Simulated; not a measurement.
`C#Cc1ccc(C#Cc2ccccc2)cc1`. The state is a triplet with charge 0. Geometry PBE-D4/def2-SVP, that of the neutral singlet; atoms count from 1.

```xyz
26

C    -5.384    4.289   -0.549
C    -4.428    3.527   -0.451
C    -3.314    2.640   -0.338
C    -3.355    1.537    0.553
C    -2.268    0.671    0.664
C    -1.096    0.875   -0.110
C     0.016   -0.011    0.003
C     0.976   -0.777    0.100
C     2.090   -1.665    0.213
C     2.187   -2.809   -0.618
C     3.281   -3.676   -0.504
C     4.293   -3.421    0.436
C     4.206   -2.290    1.265
C     3.117   -1.418    1.159
C    -1.056    1.979   -1.001
C    -2.144    2.845   -1.112
H    -6.226    4.960   -0.636
H    -4.258    1.372    1.158
H    -2.308   -0.182    1.356
H     1.393   -3.005   -1.354
H     3.345   -4.560   -1.157
H     5.151   -4.105    0.523
H     4.996   -2.087    2.004
H     3.045   -0.532    1.806
H    -0.153    2.144   -1.605
H    -2.103    3.698   -1.804
```

Single mean-field runs in def2-TZVP are fitted with def2-universal-jkfit. At PBE0-D4/def2-TZVP a singlet of charge 0 lies 2.95 eV below the triplet at the same geometry.

(1) Estimate the Mulliken populations from the PBE0/def2-TZVP orbitals of the program.

(2) Where does the spin sit?

(3) And the Mayer bond orders between heavy atoms (over 0.3)?

Results:

(1) 
```csv
atom,charge (e),spin (α − β)
C1,-0.15,0.50
C2,0.04,-0.18
C3,0.05,0.53
C4,-0.21,0.09
C5,-0.20,0.10
C6,0.05,0.53
C7,0.10,-0.18
C8,0.11,0.49
C9,0.02,-0.06
C10,-0.19,0.03
C11,-0.14,0.00
C12,-0.09,0.01
C13,-0.14,0.00
C14,-0.19,0.03
C15,-0.20,0.10
C16,-0.21,0.09
H17,0.19,-0.02
H18,0.13,-0.01
H19,0.13,-0.01
H20,0.13,0.00
H21,0.12,0.00
H22,0.13,0.00
H23,0.12,0.00
H24,0.13,0.00
H25,0.13,-0.01
H26,0.13,-0.01
```
Mulliken values depend strongly on the basis.

(2) Summed by element: C 2.05, H -0.05, of 2 unpaired in all. Largest on single atoms: C6 0.53, C3 0.53, C1 0.50.

(3) C1–C2 2.45 (1.23 Å); C2–C3 1.30 (1.43 Å); C3–C4 1.10 (1.42 Å); C3–C16 1.10 (1.42 Å); C4–C5 1.71 (1.39 Å); C5–C6 1.09 (1.42 Å); C6–C7 1.25 (1.43 Å); C6–C15 1.09 (1.42 Å); C7–C8 2.38 (1.23 Å); C8–C9 1.06 (1.43 Å); C9–C10 1.37 (1.42 Å); C9–C14 1.37 (1.42 Å); C10–C11 1.46 (1.40 Å); C11–C12 1.41 (1.40 Å); C12–C13 1.41 (1.40 Å); C13–C14 1.46 (1.40 Å); C15–C16 1.71 (1.39 Å).
